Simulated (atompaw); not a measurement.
## PBE PAW (atompaw) dataset for Am, scalar-relativistic all-electron reference.

```
Element                 : Am (Z = 95)
Generator               : atompaw 4.2.0.5
Type                    : PAW
Functional              : PBE
Relativity              : scalar-relativistic
Frozen core             : [Xe] 4f14 5d10 5f7
Valence charge          : 10
Reference configuration : 6s2 6p6 6d0 7s1.5 7p0 (charge +0.5)
Partial waves           : 6s (bound): rc 2.20 bohr; 7s (bound): rc 3.00 bohr; 6p (bound): rc 2.35 bohr; 7p (bound, empty): rc 0.70 bohr; 6d (bound, empty): rc 3.00 bohr; 6d channel at 1.1 Ry: rc 3.00 bohr
Local potential         : troulliermartins scheme with l = 3 at 0 Ry, radius 2.90 bohr
Core correction         : smooth core density matched at 2.85 bohr
Augmentation charge     : besselshape compensation charge, radius 2.55 bohr; PAW radius 3.00 bohr; waves and projectors: custom polynom2 7 10 vanderbiltortho
```

**Question.** Is a potential produced?

**Answer.** No. atompaw 4.2.0.5 stopped with "atompaw: The overlap operator has at least one negative eigenvalue!": the overlap operator built from these waves and projectors is not positive definite.

Time and hardware: the atompaw run behind this lasted 38 s of wall time on one thread (processor not recorded).
